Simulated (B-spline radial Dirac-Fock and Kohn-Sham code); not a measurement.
**K-line shifts caused by a second vacancy in Ra¹⁶⁺**

System: Ra¹⁶⁺, configuration [Xe] 4f14 5d4.

Input file task.json (cfg lists n, l and occupation; rrms is the nuclear radius in fm):

```json
{"items": [{
  "Z": 88,
  "q": 16,
  "cfg": [[1, 0, 2], [2, 0, 2], [2, 1, 6], [3, 0, 2], [3, 1, 6], [3, 2, 10], [4, 0, 2], [4, 1, 6], [4, 2, 10], [4, 3, 14], [5, 0, 2], [5, 1, 6], [5, 2, 4]],
  "A": 226,
  "rrms": 5.7211,
  "do": ["binding", "quiet", "double"]
}]}
```

Command: `python xray_run.py task.json out`

Model: Dirac-Fock energy differences between relaxed states, corrected for Breit and QED terms. Program: a radial finite-basis atomic code. Each two-hole energy is an average over J within one jj subconfiguration, not an observable level; in light atoms, where LS coupling holds, the j-resolved values are not observed lines, and for a K spectator the Kα1 hypersatellite is nearly forbidden. No correlation.

Lines without a spectator: Kα2 (K-L2) 85426.4 eV, Kα1 (K-L3) 88466.4 eV, Kβ3 (K-M2) 99426.0 eV, Kβ1 (K-M3) 100125.0 eV. Shifts in eV with one spectator hole (a dash: not computed, or left out as unreliable):

| spectator hole | Kα2 | Kα1 | Kβ3 | Kβ1 |
| --- | --- | --- | --- | --- |
| K (1s) | +1296.0 | +1441.8 | +1692.7 | +1727.7 |
| L2 (2p1/2) | +178.7 | +254.7 | – | +449.8 |
| L3 (2p3/2) | +108.9 | +129.5 | +294.1 | – |
| M2 (3p1/2) | – | +43.2 | +75.7 | +90.6 |
| M3 (3p3/2) | +18.15 | – | +55.6 | +58.1 |
| M4 (3d3/2) | +5.55 | +2.78 | – | – |
| M5 (3d5/2) | -0.72 | +4.66 | – | – |
